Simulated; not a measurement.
Isolated molecules relaxed with PBE0-D4/def2-TZVP; ΔE leaves out vibrations. CBS: MP2 limit from def2 TZ/QZ plus the TZ coupled-cluster correction, frozen cores. DFT in def2-TZVPP. HSE06 is defined as in plane-wave codes. One conformer a species, not always the lowest.

Consider the silylene formation by 1,1-elimination: `CC[Si](F)(CC)CC` → `CCF` + `CC[Si]CC`.

| level | ΔE (kJ/mol) |
| --- | --- |
| revPBE-D4 | 434.9 |
| BLYP | 402.3 |
| r2SCANh | 466.6 |
| HSE06 | 443.9 |
| RPA@PBE/def2-TZVPP | 430.9 |
| HF/def2-SVP | 418.9 |
| CCSD(T)/def2-TZVPP | 452.1 |
| MP2/CBS(def2) | 484.0 |

(1) What does CCSD(T)/CBS give? (An estimate is asked.)

Largest T1 diagnostic among the species: 0.011.

Results:

(1) Computed: +459.4 kJ/mol. The listed levels differ from it by -24.5, -57.1, 7.2, -15.5, -28.5, -40.5, -7.3, 24.6 kJ/mol.

From r2SCAN to r2SCAN0 (25 % exact exchange), in def2-TZVPP and without D4, ΔE moves by +6.4 kJ/mol. The D4 term adds +20.7 kJ/mol with B3LYP and +12.5 kJ/mol with PBE0; it sums over pairs of atoms, weighted by their polarisabilities, and B3LYP, whose exchange is more repulsive, gets the larger term.

CCSD(T)/CBS has its own doubt, a few kJ/mol and more with outer-core shells, so smaller differences from it don't rank the levels.

B3LYP here is the variant with VWN-RPA as its local correlation; programs differ in this.

Wall times of runs on species here (8 to 23 atoms): revPBE-D4/def2-TZVPP single point (3 runs), 1.3 to 15 s each on 2 to 5 threads, plus one NVIDIA H100 GPU for one of the runs; PBE0-D4/def2-TZVP vibrational analysis (2 runs), 30 s to 4.3 min each on 2 to 4 threads. The processor was AMD EPYC 7R13 (where recorded). Some hosts and some GPUs were shared, and the program was a development build.
